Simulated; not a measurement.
Reactions of CH₇BN₂, SMILES `CNBN`.

Program: an electronic-structure code. Geometries: PBE0-D4/def2-TZVP. ΔE: electronic, gas phase. CCSD(T)/CBS adds triple-zeta CCSD(T) − MP2 to the extrapolated MP2 energy (def2 sets, frozen cores). This one scheme is used for every species. DFT in def2-TZVPP. For Br outer-core shells are correlated without core-valence functions, which leaves a few kJ/mol of doubt a bond. Scalar relativity is left out up to krypton. One conformer a species, not always the lowest.

```json
{"reaction": "`CNBN` + `N=CO` → `NB/N=C/O` + CH₃NH₂", "ωB97M-V (eV)": "0.29", "HF/CBS(def2) (eV)": "0.25", "PBE-D4 (eV)": "0.28", "PBE0-D4 (eV)": "0.28", "CCSD(T)/CBS(def2) (eV)": "0.29"}
{"reaction": "`CNBN` + `CN1BC1` → `CCN1BC1` + `NBN`", "ωB97M-V (eV)": "-0.45", "HF/CBS(def2) (eV)": "-0.43", "PBE-D4 (eV)": "-0.42", "PBE0-D4 (eV)": "-0.44", "CCSD(T)/CBS(def2) (eV)": "-0.47"}
{"reaction": "`CNBN` + `NBCBr` → `CNBCBr` + `NBN`", "ωB97M-V (eV)": "0.07", "HF/CBS(def2) (eV)": "0.07", "PBE-D4 (eV)": "0.07", "PBE0-D4 (eV)": "0.07", "CCSD(T)/CBS(def2) (eV)": "0.05"}
{"reaction": "`CNBN` + `CC(C)(C)O` → `COC(C)(C)C` + `NBN`", "ωB97M-V (eV)": "0.13", "HF/CBS(def2) (eV)": "0.16", "PBE-D4 (eV)": "0.15", "PBE0-D4 (eV)": "0.15", "CCSD(T)/CBS(def2) (eV)": "0.14"}
{"reaction": "`CNBN` + `C1=CC1` → `NBC1C=C1` + CH₃NH₂", "ωB97M-V (eV)": "0.94", "HF/CBS(def2) (eV)": "1.00", "PBE-D4 (eV)": "0.91", "PBE0-D4 (eV)": "0.93", "CCSD(T)/CBS(def2) (eV)": "0.90"}
{"reaction": "`CNBN` + H₂S → `NBS` + CH₃NH₂", "ωB97M-V (eV)": "0.33", "HF/CBS(def2) (eV)": "0.37", "PBE-D4 (eV)": "0.27", "PBE0-D4 (eV)": "0.28", "CCSD(T)/CBS(def2) (eV)": "0.31"}
```

Largest T1 diagnostic: 0.015, for `NB/N=C/O`.

Wall-clock times of runs on species here (3 to 18 atoms): PBE0-D4/def2-TZVPP single point (15 runs), 0.25 to 6 s each on 2 to 4 threads, plus one NVIDIA H100 GPU for one of the runs; CCSD(T)/def2-TZVPP single point (15 runs), 0.3 s to 17 min each on 2 to 4 threads, plus one NVIDIA H100 GPU for one of the runs. They ran on various AMD EPYC and Arm Neoverse processors (where recorded). Some hosts and some GPUs were shared, and the program was a development build.
